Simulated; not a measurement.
Polarisabilities and homonuclear dispersion coefficients (atomic units). All-electron calculation, scalar-relativistic Kohn-Sham, exchange-only LDA, spin-unpolarised, spherical densities, finite nucleus; Fermi nuclear charge, rms radius of each element as measured or else 0.836 A^(1/3) + 0.57 fm. Program: a radial shooting solver on a logarithmic mesh with Libxc functionals. Response by self-consistent Sternheimer equations with the Hartree and adiabatic exchange-only LDA kernel, the relativistic mass of each level held fixed and spin-orbit coupling left out. For heavy and open-shell atoms this level of theory can miss by tens of per cent. "Uncoupled" leaves out the induced potential. Quadrupole and octupole values are given only where no p, d or f shell is open.

| species | configuration | alpha1 (bohr^3) | alpha1, uncoupled | alpha2 (bohr^5) | alpha3 (bohr^7) | C6 | C8 | recommended alpha1 |
|---|---|---|---|---|---|---|---|---|
| Rf2+ | [Rn] 5f14 7s2 | 28.02 | 49.33 | 383.5 | 2193 | 243.4 | 10430 | - |
| Pu+ | [Rn] 5f6 7s1 | 66.88 | 181.4 | - | - | - | - | - |
| Mo | [Kr] 4d5 5s1 | 89.03 | 169.8 | - | - | 978.9 | - | 87 +/- 6 |
| Ir | [Xe] 4f14 5d7 6s2 | 47.89 | 101.1 | - | - | 529.1 | - | 54 +/- 7 |
| Pa+ | [Rn] 5f2 7s2 | 86.60 | 214.9 | - | - | 1158 | - | - |

Recommended values: Schwerdtfeger and Nagle, table of static dipole polarisabilities (2023 update), measured or computed.

Beside tabulated values, note that spin-unpolarised runs miss the spin-polarisation part of the exchange energy of open shells.

Run times: 5 timed runs behind this took 0.57 to 1.1 s of wall time each (median 1 s), on one thread (processor not recorded).
